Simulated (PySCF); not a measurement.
Al(H)2(OH)(NH3) (AlH₆NO), SMILES N.[OH][AlH2] (of its parts, which are bonded in the computed structure), neutral, multiplicity 1.

Coordinates come from a B3LYP-D3(BJ)/def2-TZVP optimisation. A frequency run showed that this geometry is not a minimum.

These are r2SCAN/def2-TZVPD (PySCF) values and carry that method's errors.

Isolated molecule, no solvent.

```json
{
 "total_energy": "-376.06145 hartree",
 "point_group": "Cs",
 "highest_occupied_level": "-5.97 eV",
 "lowest_empty_level": "-0.47 eV",
 "orbital_gap": "5.50 eV",
 "dipole_moment": "4.11 D",
 "quadrupole, principal values (traceless, Buckingham form, about the centre of nuclear charge)": "-8.51, -7.47, 15.98 D·Å",
 "mean_static_polarisability": "47.4 bohr³ (7.02 Å³)",
 "polarisability_principal_values": "46.6, 46.8, 48.7 bohr³"
}
```
